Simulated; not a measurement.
All-electron atom: Ti3+ in [Ne] 3s2 3p4 3d1 4s2 (not the ground configuration). All-electron calculation, non-relativistic Kohn-Sham, PBE, spin-polarised, spherical densities, point nucleus; open shells are filled with parallel spins first. Program: a radial shooting solver on a logarithmic mesh with Libxc functionals.

Normalised radial functions P(r) = r R(r), r in bohr:

r	3s down	3d up	4s down
0.004991	0.1028	0.0000	0.0430
0.007386	0.1441	0.0000	0.0602
0.01093	0.1964	0.0001	0.0821
0.01618	0.2565	0.0003	0.1072
0.02375	0.3119	0.0010	0.1303
0.03515	0.3395	0.0029	0.1417
0.05202	0.2947	0.0083	0.1227
0.07698	0.1270	0.0229	0.0519
0.1139	-0.1757	0.0589	-0.0752
0.1686	-0.5050	0.1390	-0.2114
0.2495	-0.5872	0.2921	-0.2374
0.3693	-0.1560	0.5299	-0.0397
0.5465	0.6391	0.8009	0.2906
0.8088	1.1336	0.9619	0.3801
1.188	0.8918	0.8432	-0.0302
1.757	0.3421	0.4896	-0.6094
2.601	0.0564	0.1678	-0.7095
3.849	0.0028	0.0262	-0.3174
5.697	0.0000	0.0013	-0.0492
8.43	0.0000	0.0000	-0.0018

3s down: eigenvalue -107.70 eV, 2 radial nodes at r = 0.0924, 0.401 bohr, <r> = 0.971 bohr, 90 % of the charge inside 1.44 bohr. 3d up: eigenvalue -51.188 eV, 0 radial nodes, <r> = 1.08 bohr, 90 % of the charge inside 1.74 bohr. 4s down: eigenvalue -31.443 eV, 3 radial nodes at r = 0.0920, 0.388, 1.16 bohr, <r> = 2.45 bohr, 90 % of the charge inside 3.51 bohr.

Timing: the run behind this took 0.15 s (wall time) on one thread (processor not recorded).
